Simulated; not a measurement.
Results of a calculation; reference values are marked as such.
Charge is removed step by step from the 6p3/2 level of Mt, starting from [Hg] 5f14 6p(1/2: 2, 3/2: 4) 6d7 7s2. Code: a radial shooting solver on a logarithmic mesh with Libxc functionals. Model: Dirac Kohn-Sham, PBEsol, spin-unpolarised, spherical densities, finite nucleus; open shells fill j = l - 1/2 first; Fermi nuclear charge, rms radius 6.02 fm (estimated from 0.836 A^(1/3) + 0.57 fm).

removed (e)  E - E(0) (eV)  eigenvalue (eV)  E minus straight line (eV)
0                    0.000          -43.370                       0.000
0.25                11.180          -46.093                      -1.072
0.5                 23.057          -48.938                      -1.448
0.75                35.658          -51.890                      -1.099
1                   49.010          -54.937                       0.000

Removing the whole electron costs 49.010 eV by Delta-SCF, against 43.370 eV from minus the eigenvalue at the starting occupation. Slater's transition state (half an electron removed) gives 48.938 eV. Integrating minus the eigenvalue over the occupation (Janak's theorem) gives 49.010 eV. The mean slope of the eigenvalue, de/dn, is 11.6 eV per electron.

Cost: 5 timed runs behind this needed 0.27 to 0.28 s of wall time each (median 0.27 s), on one thread (processor not recorded).
